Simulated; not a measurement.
The numbers below are computed, except where a source is named.
All-electron atom: Th XXI in [Xe] 4f14 5d2 (the NIST ground configuration).

Level of theory: scalar-relativistic Kohn-Sham, PBEsol, spin-polarised, spherical densities, finite nucleus; open shells are filled with parallel spins first (spin-orbit coupling, left out, can overturn this in heavy ions); Fermi nuclear charge, rms radius 5.7848 fm (a radial shooting solver on a logarithmic mesh with Libxc functionals).

Energy parts (eV):
| part | energy |
|---|---|
| total | -715295.07 |
| kinetic | 833348.13 |
| electron-nucleus | -1773341.60 |
| Hartree | 236409.74 |
| exchange-correlation | -11711.34 |

Orbitals (lengths in bohr, moments of r in powers of bohr):
orbital  occ.  eigenvalue (eV)      <r>      <r^2>
1s up       1        -110312.7  0.01411  0.0002787
1s down     1        -110312.7  0.01411  0.0002787
2s up       1        -20814.35  0.05924   0.004175
2s down     1        -20813.84  0.05924   0.004175
2p up       3        -17505.29  0.05486   0.003689
2p down     3        -17504.86  0.05486   0.003689
3s up       1        -5535.589   0.1527    0.02672
3s down     1        -5535.349   0.1527    0.02672
3p up       3        -4610.833   0.1564    0.02840
3p down     3        -4610.574   0.1564    0.02840
3d up       5        -3779.195   0.1421    0.02359
3d down     5        -3778.803   0.1421    0.02359
4s up       1        -1702.644   0.3310     0.1235
4s down     1        -1702.170   0.3310     0.1235
4p up       3        -1398.891   0.3550     0.1430
4p down     3        -1398.428   0.3550     0.1430
4d up       5        -1083.474   0.3680     0.1557
4d down     5        -1082.919   0.3679     0.1556
4f up       7        -746.0247   0.3642     0.1550
4f down     7        -745.4077   0.3639     0.1546
5s up       1        -676.6833   0.6700     0.4998
5s down     1        -673.9746   0.6688     0.4981
5p up       3        -576.0739   0.7346     0.6021
5p down     3        -572.9586   0.7336     0.6007
5d up       2        -463.6957   0.8128     0.7411
5d down     0        -460.3832   0.8125     0.7410
6s up       0        -359.8718    1.182      1.549
6s down     0        -357.6981    1.185      1.557
6p up       0        -317.8262    1.289      1.846
6p down     0        -315.9587    1.292      1.854

The highest occupied level is 5d up at -463.70 eV. Summed over all electrons, <r^2> = 11.41 bohr^2, which gives a Langevin (diamagnetic) susceptibility term of -9.04 x 10^-6 cm^3/mol. The electron density at the nucleus is 5.719e+06 e/bohr^3 (large components only). The density falls to 0.001 e/bohr^3 at r = 1.76 bohr. The spin density at the nucleus is -46.74 e/bohr^3 (1s -1.25, 2s -8.52, 3s 0.14, 4s 6.55, 5s -43.66). For comparison, the ionisation energy in NIST's Atomic Spectra Database is 480 eV (theoretical). In exact Kohn-Sham theory the highest level is minus the ionisation energy, but local and semilocal functionals leave it too shallow, through self-interaction and a potential that decays too fast; potentials with the right tail come closer. Spin moment in Bohr magnetons: 2.

The calculation behind this took 0.26 s of wall time on one thread (processor not recorded).
